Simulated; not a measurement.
The numbers below are computed, except where a source is named.
Kinetic energies: the exact non-interacting value of the Kohn-Sham orbitals and orbital-free approximations, as 100 (|E| - |E exact|)/|E exact|, negative where the magnitude is too small. Species: Rb+ [Kr]; Pb4+ [Xe] 4f14 5d10. Code: a radial shooting solver on a logarithmic mesh with Libxc functionals. Model: non-relativistic Kohn-Sham, PBE, spin-polarised, spherical densities, point nucleus. Every spin shell is full or empty, so the densities are truly spherical. Functionals are evaluated on that one density, not self-consistently.

exact (hartree): Rb+ 2937.97; Pb4+ 19520.1
Thomas-Fermi: Rb+ -5.81; Pb4+ -4.58
von Weizsacker: Rb+ -54.07; Pb4+ -64.88
TF + vW: Rb+ +40.12; Pb4+ +30.54
LC94: Rb+ +0.05; Pb4+ +0.03
APBEK: Rb+ +0.13; Pb4+ +0.05
Perdew 92: Rb+ -0.70; Pb4+ -0.67
Thakkar: Rb+ -0.48; Pb4+ -0.78
Pearson: Rb+ -1.04; Pb4+ -0.83

Cost: of two timed runs behind this, the shorter took 0.26 s of wall time and the longer 0.39 s, on one thread (processor not recorded).
